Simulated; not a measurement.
Consider the ligand exchange at the Si–N bond: `O/C=N/[SiH3]` + `C[SiH](N)S` → `C[SiH](S)N[SiH3]` + `N=CO`.

Gas-phase electronic energies from the program, PBE0-D4/def2-TZVP geometries. CCSD(T)/CBS adds triple-zeta CCSD(T) − MP2 to the extrapolated MP2 energy (def2 sets, frozen cores). This one scheme is used for every species. DFT in def2-TZVPP. B3LYP here is the variant with VWN-RPA as its local correlation; programs differ in this. One conformer a species, not always the lowest.

```tsv
level	ΔE (kJ/mol)	difference from CCSD(T)/CBS
PBE-D4	-7.6	3.5
r2SCAN-D4	-7.0	4.1
PBE0-D4	-9.0	2.1
B3LYP-D4	-8.9	2.2
ωB97M-V	-9.5	1.6
B2PLYP	-4.9	6.2
PBE	-3.1	8.0
r2SCAN	-5.5	5.6
PBE0	-4.9	6.2
HF/def2-TZVPP	-4.1	7.0
MP2/def2-TZVPP	-9.7	1.4
SCS-MP2/def2-TZVPP	-9.9	1.2
CCSD/def2-TZVPP	-11.5	-0.4
HF/def2-QZVPP	-4.3	6.8
HF/CBS(def2)	-4.3	6.8
CCSD/CBS(def2)	-10.7	0.4
CCSD(T)/CBS	-11.1	0
```

Largest T1 diagnostic among the species: 0.014.

The D4 term adds −7.1 kJ/mol with B3LYP and −4.2 kJ/mol with PBE0; it sums over pairs of atoms, weighted by their polarisabilities, and B3LYP, whose exchange is more repulsive, gets the larger term. In def2-TZVPP, CCSD(T) changes the Hartree–Fock value by −7.8 kJ/mol (the triples alone add −0.4 kJ/mol) and MP2 changes it by −5.6 kJ/mol.

CCSD(T)/CBS has its own doubt, a few kJ/mol and more with outer-core shells, so smaller differences from it don't rank the levels.

Wall times of runs on species here (6 to 14 atoms): PBE-D4/def2-TZVPP single point (4 runs), 0.9 to 2.9 s each on 2 to 4 threads, plus one NVIDIA H100 GPU for one of the runs; CCSD(T)/def2-QZVPP single point, 9.2 min on 2 threads. They ran on various AMD EPYC and Arm Neoverse processors. The hosts and some GPUs were shared with other jobs. The program was a development build.
